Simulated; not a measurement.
The numbers below are computed, except where a source is named.
Ba IV, 53 electrons, occupied as [Kr] 4d10 5s2 5p5. Code: a radial shooting solver on a logarithmic mesh with Libxc functionals. Model: Dirac Kohn-Sham, AM05, spin-unpolarised, spherical densities, point nucleus; open shells fill j = l - 1/2 first.

Radial electron density D(r) = 4 pi r^2 rho(r):

r (bohr),D(r) (e/bohr)
0.001188,3.266
0.001572,5.215
0.00208,8.213
0.002752,12.70
0.003612,18.94
0.004779,27.71
0.006323,38.88
0.008367,51.66
0.01107,63.96
0.01465,72.50
0.01938,74.27
0.02564,69.66
0.03393,65.16
0.04453,69.88
0.05892,85.07
0.07796,95.44
0.1032,85.81
0.1365,70.38
0.1806,74.83
0.2389,80.73
0.3162,56.04
0.4183,30.03
0.5491,31.13
0.7265,30.26
0.9613,16.60
1.272,8.469
1.683,5.933
2.227,2.893
2.946,0.6719
3.898,0.06369
5.158,0.001992

D(r) has 4 maxima, at r = 0.0180, 0.0792, 0.224, 0.629 bohr, and minima at 0.0348, 0.148, 0.460 bohr, inside which lie 2.01, 11.20, 28.94 electrons.

Time and hardware: the calculation behind this needed 0.17 s of wall time on one thread of Arm Neoverse V2. The host was shared with other jobs.
